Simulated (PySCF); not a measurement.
In(H)(Cl)2(MeCN) (C2H4Cl2InN), SMILES CC#N.[Cl][InH][Cl] (of its parts, which are bonded in the computed structure), neutral, multiplicity 1.

Geometry: PBE0-D3(BJ)/def2-SVP. The structure was generated by enumeration; whether it is a known compound was not checked. The def2 effective core potentials stand for the cores of In; spin–orbit coupling is left out.

The numbers are results of TDA-PBE/def2-SVPD (PySCF 2.14.0), not measurements.

Vertical excitations. The molecule is in vacuum.

```csv
state,energy (eV),λ (nm),f,main pairs
S1,4.64,267,0.006,"HOMO→LUMO 54 %, HOMO−1→LUMO 43 %"
S2,4.64,267,0.006,"HOMO−1→LUMO 54 %, HOMO→LUMO 42 %"
S3,4.72,262,0.001,HOMO→LUMO+1 98 %
S4,4.74,262,0.001,HOMO−2→LUMO 92 %
S5,4.75,261,0.002,HOMO−1→LUMO+1 93 %
S6,4.86,255,0.003,"HOMO−2→LUMO+1 85 %, HOMO−3→LUMO 15 %"
S7,4.96,250,0.033,"HOMO−3→LUMO 84 %, HOMO−2→LUMO+1 14 %"
S8,5.04,246,0.001,HOMO−3→LUMO+1 99 %
S9,5.36,231,0.018,HOMO→LUMO+2 91 %
S10,5.46,227,0.005,HOMO−2→LUMO+2 94 %
T1,4.51,275,0,HOMO→LUMO 98 %
T2,4.52,275,0,HOMO−1→LUMO 96 %
T3,4.64,267,0,HOMO−2→LUMO 98 %
T4,4.70,264,0,HOMO→LUMO+1 99 %
```
Triplets are in the Tamm–Dancoff approximation.
